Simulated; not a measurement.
Program: an electronic-structure code. Geometries: PBE0-D4/def2-TZVP. ΔE: electronic, gas phase. CBS: MP2 limit from def2 TZ/QZ plus the TZ coupled-cluster correction, frozen cores. Functionals use def2-TZVPP. HSE06 is defined as in plane-wave codes. Each species was taken in one conformer, which may not be the lowest.

`CC(Cl)BN` + `CBN` → `CBNBN` + `CCCl`  (ligand exchange at a B–C bond)

(1) Is it downhill or uphill in electronic energy at CCSD(T)/CBS, and by how much? (An estimate is asked.)

(2) What do these levels give: revPBE-D4, BLYP-D4, PBE0-D4, r2SCAN0-D4, BLYP, r2SCAN, r2SCAN0, HSE06, CAM-B3LYP, LC-ωPBE, HF/def2-SVP, SCS-MP2/def2-QZVPP? (Estimate.)

(3) What do rigid-rotor, harmonic-oscillator terms from PBE0-D4/def2-TZVP frequencies (298.15 K, 1 bar) make of the CCSD(T)/CBS value? (Best estimate.)

Largest T1 diagnostic among the species: 0.012.

Results:

(1) Computed: Downhill: ΔE = -75.7 kJ/mol.

(2) The program gave: revPBE-D4 -69.7, BLYP-D4 -72.7, PBE0-D4 -74.3, r2SCAN0-D4 -77.9, BLYP -75.6, r2SCAN -75.5, r2SCAN0 -78.4, HSE06 -75.7, CAM-B3LYP -80.0, LC-ωPBE -76.6, HF/def2-SVP -89.1, SCS-MP2/def2-QZVPP -77.7 kJ/mol.

(3) The program gave: ΔZPE = +1.7 kJ/mol, ΔH = -74.5 kJ/mol, ΔS = -2 J/(mol·K), ΔG = -74.0 kJ/mol.

In def2-TZVPP, CCSD(T) changes the Hartree–Fock value by +14.9 kJ/mol (the triples alone add +2.2 kJ/mol) and MP2 changes it by +14.5 kJ/mol. Leaving LDA and LC-ωPBE aside and taking each functional with its dispersion term where it has one, the values, not all of them listed here, spread over 11.2 kJ/mol, from BHLYP-D4 to revPBE-D4.

Wall times of runs on species here (8 to 13 atoms): revPBE-D4/def2-TZVPP single point (4 runs), 1.1 to 2.3 s each; BHLYP-D4/def2-TZVPP single point (4 runs), 1.5 to 3.5 s each; r2SCAN0-D4/def2-TZVPP single point (4 runs), 2 to 6 s each; CCSD(T)/def2-TZVPP single point (4 runs), 25 s to 2.7 min each. They ran on 2 to 4 threads of Arm Neoverse V1 (where recorded). Some hosts were shared, so the times are rough. The program was a development build.
